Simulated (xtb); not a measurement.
C3H8O2, charge -1, doublet, at the geometry of the source list (a state made from the parent by changing its charge; the spin is typed, not shown lowest), atoms displaced at random by about 0.05 Å a coordinate; GFN1-xTB (xtb).

Input for xtb:
```
$ xtb mol.xyz --gfn 1 --chrg -1 --uhf 1 --opt extreme --json

# file mol.xyz
13

C      1.47527965     0.15578937     0.18005823
C      0.07262167     0.43082647    -0.32225462
O     -0.67663671     1.47956674     0.33374941
C     -0.73505926    -0.85148556    -0.27700552
O     -1.98661016    -0.71639015    -0.73134252
H      2.07789393     1.09956031     0.22525621
H      1.46271737    -0.10098948     1.25642426
H      2.08842137    -0.61169482    -0.32414925
H      0.25594283     0.75254486    -1.39716354
H     -0.57876210     1.28065992     1.24606925
H     -0.20544677    -1.68981787    -0.77285996
H     -0.84975328    -1.27172573     0.78590330
H     -2.29810561     0.14268400    -0.58268913
```

Question: Predict the main parts of the log of this xtb run.

Answer: 
```
   ID    Z sym.   atoms
    1    6 C      1, 2, 4
    2    8 O      3, 5
    3    1 H      6-13

           -------------------------------------------------
          |                Calculation Setup                |
           -------------------------------------------------

           -------------------------------------------------
          |                 G F N 1 - x T B                 |
           -------------------------------------------------

          ...................................................
          :                      SETUP                      :
          :.................................................:
          :  # basis functions                  36          :
          :  # atomic orbitals                  36          :
          :  # shells                           26          :
          :  # electrons                        33          :
          :  # halogen bonds                     0          :
          :  max. iterations                   250          :
          :  Hamiltonian                  GFN1-xTB          :
          :  restarted?                      false          :
          :  GBSA solvation                  false          :
          :  PC potential                    false          :
          :  electronic temp.          300.0000000     K    :
          :  accuracy                    1.0000000          :
          :  -> integral cutoff          0.2500000E+02      :
          :  -> integral neglect         0.1000000E-07      :
          :  -> SCF convergence          0.1000000E-05 Eh   :
          :  -> wf. convergence          0.2000000E-04 e    :
          :  Broyden damping             0.4000000          :
          :  net charge                         -1          :
          :  unpaired electrons                  1          :
          ...................................................

 iter      E             dE          RMSdq      gap      omega  full diag
   1    -20.1203687 -0.201204E+02  0.697E+00    0.82       0.0  T
   2    -20.1784105 -0.580418E-01  0.450E+00    0.20       1.0  T
   3    -20.1715936  0.681686E-02  0.222E+00    0.99       1.0  T
   4    -20.2013823 -0.297887E-01  0.126E+00    0.14       1.0  T
   5    -20.2166866 -0.153043E-01  0.951E-01    0.39       1.0  T
   6    -20.2373372 -0.206506E-01  0.255E-01    0.16       1.0  T
   7    -20.2373870 -0.497199E-04  0.170E-01    0.13       1.0  T
   8    -20.2336134  0.377361E-02  0.315E-01    0.10       1.0  T
[...]
 * total energy  :   -20.0982366 Eh     change       -0.2967973E-04 Eh
 * total energy  :   -20.0982489 Eh     change       -0.1238046E-04 Eh
 * total energy  :   -20.0982505 Eh     change       -0.1606269E-05 Eh
 * total energy  :   -20.0982565 Eh     change       -0.5997918E-05 Eh
 * total energy  :   -20.0982595 Eh     change       -0.2963725E-05 Eh
 * total energy  :   -20.0982613 Eh     change       -0.1792895E-05 Eh
 * total energy  :   -20.0982628 Eh     change       -0.1482477E-05 Eh
 * total energy  :   -20.0982632 Eh     change       -0.4636001E-06 Eh
 * total energy  :   -20.0982634 Eh     change       -0.1447525E-06 Eh
 * total energy  :   -20.0982634 Eh     change       -0.6309234E-07 Eh
 * total energy  :   -20.0982635 Eh     change       -0.4464929E-07 Eh
 * total energy  :   -20.0982635 Eh     change       -0.1740191E-07 Eh
   *** GEOMETRY OPTIMIZATION CONVERGED AFTER 36 ITERATIONS ***
         :: total energy             -20.098263508349 Eh    ::
[...]

  Mulliken/CM5 charges         n(s)   n(p)   n(d)
     1C    -0.07922 -0.22522   1.039  3.040  0.000
     2C     0.22254  0.17702   1.030  2.747  0.000
     3O    -0.58184 -0.78135   1.714  4.868  0.000
     4C     0.18878  0.10960   1.017  2.794  0.000
     5O    -0.59268 -0.79306   1.714  4.878  0.000
     6H    -0.05871 -0.00563   1.059  0.000  0.000
     7H    -0.12694 -0.07316   1.127  0.000  0.000
     8H    -0.07835 -0.02679   1.078  0.000  0.000
     9H    -0.09193 -0.02537   1.092  0.000  0.000
    10H     0.18690  0.34805   0.813  0.000  0.000
    11H    -0.07347 -0.01336   1.073  0.000  0.000
    12H    -0.08290 -0.01991   1.083  0.000  0.000
    13H     0.16781  0.32919   0.832  0.000  0.000

Wiberg/Mayer (AO) data.
largest (>0.10) Wiberg bond orders for each atom

 ---------------------------------------------------------------------------
     #   Z sym  total        # sym  WBO       # sym  WBO       # sym  WBO
 ---------------------------------------------------------------------------
     1   6 C    3.994 --     2 C    0.993     6 H    0.974     8 H    0.971
                             7 H    0.968
     2   6 C    3.914 --     1 C    0.993     4 C    0.979     3 O    0.949
                             9 H    0.947
     3   8 O    1.911 --     2 C    0.949    10 H    0.866
     4   6 C    3.922 --     2 C    0.979    11 H    0.959    12 H    0.958
                             5 O    0.943
     5   8 O    1.889 --     4 C    0.943    13 H    0.859
     6   1 H    1.115 --     1 C    0.974
     7   1 H    1.258 --     1 C    0.968
     8   1 H    1.145 --     1 C    0.971
     9   1 H    1.196 --     2 C    0.947
    10   1 H    1.129 --     3 O    0.866
    11   1 H    1.124 --     4 C    0.959
    12   1 H    1.173 --     4 C    0.958
    13   1 H    1.158 --     5 O    0.859
 ---------------------------------------------------------------------------

Topologies differ in total number of bonds
Writing topology from bond orders to xtbtopo.mol

 dipole moment from electron density (au)
     X       Y       Z
   1.0314  -0.1280   0.1804  total (Debye):    2.681

optimized geometry written to: xtbopt.xyz

           -------------------------------------------------
          | TOTAL ENERGY              -20.098263508349 Eh   |
          | GRADIENT NORM               0.000042423425 Eh/α |
          | HOMO-LUMO GAP               0.504507230466 eV   |
           -------------------------------------------------
```
